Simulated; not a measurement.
Reactions of C2H7NOSi (`NC1CO[SiH2]1`).

Gas-phase electronic energies from the program, PBE0-D4/def2-TZVP geometries. CBS: MP2 limit from def2 TZ/QZ plus the TZ coupled-cluster correction, frozen cores. This one scheme is used for every species. DFT in def2-TZVPP. For Br outer-core shells are correlated without core-valence functions, which leaves a few kJ/mol of doubt a bond. Scalar relativity is left out up to krypton. One conformer a species, not always the lowest.

```csv
reaction,ωB97X-V (eV),ωB97M-V (eV),CCSD/CBS(def2) (eV)
`NC1CO[SiH2]1` → `C/C(O)=N\[SiH3]`,-0.49,-0.52,-0.48
`NC1CO[SiH2]1` → `C[Si]1(N)CO1`,-1.14,-1.22,-1.21
`NC1CO[SiH2]1` + HBr → `BrC1CO[SiH2]1` + NH₃,-0.23,-0.25,-0.29
`NC1CO[SiH2]1` → `C=NCO[SiH3]`,0.20,0.20,0.15
`NC1CO[SiH2]1` → `CN1C[SiH]1O`,-0.40,-0.45,-0.46
`NC1CO[SiH2]1` → `CN([SiH3])C=O`,-0.49,-0.47,-0.43
`NC1CO[SiH2]1` → `NC1([SiH3])CO1`,1.38,1.43,1.50
`NC1CO[SiH2]1` + H₂O → `OC1CO[SiH2]1` + NH₃,0.17,0.18,0.22
`NC1CO[SiH2]1` → `CN(C)[Si]O`,-0.94,-1.13,-1.08
`NC1CO[SiH2]1` → `OC1C[SiH2]N1`,-0.05,-0.07,-0.05
```

Q: Give the CCSD(T)/CBS values in the same order. (Estimate.)

A: Computed: -0.50, -1.23, -0.31, 0.15, -0.47, -0.46, 1.46, 0.23, -1.10, -0.06 eV.

Largest T1 diagnostic: 0.015, for `CN([SiH3])C=O`.

Wall times of runs on species here (2 to 12 atoms): PBE0-D4/def2-TZVPP single point (14 runs), 0.2 to 3.7 s each; CCSD(T)/def2-TZVPP single point (14 runs), 0.3 s to 3.9 min each. They ran on 2 to 4 threads of various AMD EPYC, Arm Neoverse and Intel Xeon processors (where recorded). Some hosts were shared with other jobs. The program was a development build.
